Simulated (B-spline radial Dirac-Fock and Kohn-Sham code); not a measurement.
Magnetic form factor of the 5f shell of No¹⁹⁺

System: nobelium as No¹⁹⁺, [Xe] 4f14 5d10 5f3 6s2.

Model: Dirac-Fock densities. Program: a radial B-spline solver. ⟨j_K⟩ is the integral of the 5f radial density with the spherical Bessel function j_K(4πsr), s = sin θ/λ.

Hund's rules give S = 3/2, L = 6, J = 9/2 for 5f3, so g = 0.727, and the dipole approximation is F = ⟨j0⟩ + C₂⟨j2⟩ with C₂ = (2 − g)/g = 1.750.

```csv
s (Å⁻¹),⟨j0⟩,⟨j2⟩,⟨j4⟩,⟨j6⟩,F (dipole)
0,1.0000,0.0000,0.0000,0.0000,1.0000
0.05,0.9876,0.0049,0.0000,0.0000,0.9963
0.1,0.9513,0.0193,0.0001,0.0000,0.9851
0.15,0.8933,0.0418,0.0007,0.0000,0.9664
0.2,0.8174,0.0703,0.0020,0.0000,0.9404
0.25,0.7282,0.1023,0.0046,0.0001,0.9072
0.3,0.6306,0.1351,0.0089,0.0003,0.8671
0.35,0.5299,0.1662,0.0151,0.0008,0.8208
0.4,0.4307,0.1933,0.0234,0.0016,0.7691
0.45,0.3372,0.2147,0.0335,0.0029,0.7129
0.5,0.2523,0.2292,0.0453,0.0049,0.6535
0.6,0.1165,0.2364,0.0712,0.0112,0.5303
0.7,0.0293,0.2177,0.0961,0.0209,0.4102
0.8,-0.0147,0.1812,0.1154,0.0334,0.3024
0.9,-0.0269,0.1370,0.1258,0.0470,0.2128
1,-0.0199,0.0935,0.1267,0.0601,0.1437
1.1,-0.0039,0.0562,0.1192,0.0709,0.0945
1.2,0.0135,0.0279,0.1056,0.0782,0.0624
1.4,0.0385,-0.0019,0.0703,0.0810,0.0351
1.6,0.0450,-0.0063,0.0374,0.0708,0.0341
```

Radial moments of the shell: ⟨r²⟩ = 0.6761, ⟨r⁴⟩ = 0.6794, ⟨r⁶⟩ = 0.9339 in powers of bohr.

Values without a named source are computed, but for edge energies of neutral atoms, which are taken from tables.
